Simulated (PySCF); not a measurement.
**Removing the step error of a finite difference**

System: C4H8ClFSi (SMILES C=C[Si](F)(Cl)CC), singlet, at a GFN2-xTB geometry, atoms displaced at random by about 0.08 Å a coordinate. Level: PBE/STO-3G, gradient run with PySCF. Sums are taken with unrounded values, so a last digit can differ.

Central differences of the energy along x of atom 4 gave a gradient component of 0.001768 Eh/bohr at step 0.05 and 0.001742 Eh/bohr at step 0.2 (atomic units).

Problem. Extrapolate to zero step.

Solution. The leading error of a symmetric difference goes as h², so A(h) = A0 + c h². Then c = (0.001742 - (0.001768))/(0.2² - 0.05²) = -0.000709 (atomic units) and A0 = 0.001768 - c × 0.05² = 0.001770 Eh/bohr. The analytic value from the same program and level (with grid response) is 0.001770 Eh/bohr: the smaller step missed it by -0.000002, the extrapolation by 0.000000.
